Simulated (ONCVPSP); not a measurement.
# What the settings do to the ONCV potential of Lr

Base potential:

```json
{
  "Element": "Lr",
  "Generator": "ONCVPSP 4.0.1",
  "Type": "optimised norm-conserving Vanderbilt (ONCV)",
  "Functional": "PBE",
  "Relativity": "fully relativistic",
  "Frozen core": "[Xe] 4f14 5d10",
  "Valence charge": "25",
  "Reference configuration": "5f14 6s2 6p6 7s2 7p0.75 (charge +0.25)",
  "Partial waves": "6s+7s: rc 2.15 bohr, ncon 4, nbas 8, qcut 6.8 1/bohr, 2 projectors; 6p+7p: rc 2.80 bohr, ncon 4, nbas 9, qcut 3.9 1/bohr, 2 projectors; d scattering state at 0.32 Ha: rc 2.80 bohr, ncon 3, nbas 7, qcut 2.9 1/bohr, 2 projectors, debl 4 Ha; 5f: rc 0.95 bohr, ncon 4, nbas 7, qcut 11.2 1/bohr, 2 projectors, debl 1.6 Ha",
  "Local potential": "polynomial inside 0.75 bohr (lpopt 5, dvloc0 2 Ha)",
  "Core correction": "Teter function, fcfact 3.25, rcfact 1.4"
}
```

Open shells are filled in proportion to 2j + 1.

In the d channel the program set the typed energies aside and used -0.139, 3.861 Ha (j = l + 1/2; the other j can differ).

Cutoffs, loose and tight: the cutoffs (Ha) at which the residual kinetic energy of the hardest occupied pseudo-wave falls to 1 and 0.1 mHa per electron. They do not see the model core or the augmentation charge, which bear on the density cutoff. Test errors are all-electron minus pseudo excitation energies from the reference, over the configurations 5f14 6s2 6p6 7s2 7p1; 5f14 6s2 6p6 7s2 7p0; 5f14 6s2 6p6 7s1 7p0; 5f14 6s2 6p6 7s0 7p3. A dash means not determined; rows that change the core or the reference have their own tests.

A true bound ghost makes a file unfit for plane-wave use even where its test errors are small: the radial tests pick states by their node count and pass the ghost by.

| change | outcome | cutoff, loose | cutoff, tight | bound ghosts | GHOST(+) flags above zero | largest test error (meV) |
| --- | --- | --- | --- | --- | --- | --- |
| base | generated, projector energies reset by the program | 212 Ha | 242 Ha | s, p3/2, d5/2, p1/2, d3/2 | s, d5/2, f7/2, d3/2 | -5.2 |
| d: qcut 3.3 | generated, projector energies reset by the program | 212 Ha | 242 Ha | s, p3/2, d5/2, p1/2, d3/2 | s, d5/2, f7/2 | -5.2 |
| f: rc 1.12 | generated, projector energies reset by the program | 140 Ha | 168 Ha | s, p3/2, d5/2, p1/2, d3/2 | s, d5/2, d3/2, f5/2 | -5.2 |
| local potential polynomial inside 0.75 bohr (lpopt 5, dvloc0 7.5 Ha) | generated, projector energies reset by the program | 212 Ha | 242 Ha | s, p3/2, d5/2, p1/2, d3/2 | s, d5/2, d3/2, f5/2 | -5.2 |
| core correction Teter function, fcfact 3.25, rcfact 1.72 | generated, projector energies reset by the program | 212 Ha | 242 Ha | s, p3/2, d5/2, p1/2, d3/2 | s, d5/2, f7/2, d3/2 | -9.7 |
| p: rc 2.04 | generated, projector energies reset by the program | 212 Ha | 242 Ha | s, p3/2, d5/2, p1/2, d3/2 | s, d5/2, f7/2, d3/2 | -1.5 |
| f: qcut 16.7 | generated, projector energies reset by the program | 109 Ha | 123 Ha | s, p3/2, d5/2, p1/2, d3/2 | s, d5/2, d3/2 | -5.1 |
| core [Rn] 5f14, valence charge 3; reference 6d1 7s2; waves now 7s: rc 2.30 bohr, ncon 5, nbas 10, qcut 2.6 1/bohr, 2 projectors, debl 0.9 Ha; p scattering state at 0.17 Ha: rc 3.70 bohr, ncon 4, nbas 8, qcut 2.7 1/bohr, 2 projectors, debl 0.5 Ha; 6d: rc 3.45 bohr, ncon 4, nbas 9, qcut 4.2 1/bohr, 2 projectors, debl 1.4 Ha; f scattering state at 0.1 Ha: rc 3.55 bohr, ncon 4, nbas 7, qcut 3.1 1/bohr, 3 projectors, debl 1.5 Ha; local potential polynomial inside 2.00 bohr (lpopt 5, dvloc0 0 Ha) | failed: optimize: ERROR ps0norm > uunorm, code will stop | – | – | – | – | – |
| core correction Teter function, fcfact 2.4, rcfact 1.4 | generated, projector energies reset by the program | 212 Ha | 242 Ha | s, p3/2, d5/2, p1/2, d3/2 | s, d5/2, f7/2, d3/2 | -5.1 |

Run times: 9 timed runs behind this (1 unconverged or failed) lasted 0.88 to 17 s of wall time each (median 13 s), on one thread (processor not recorded).
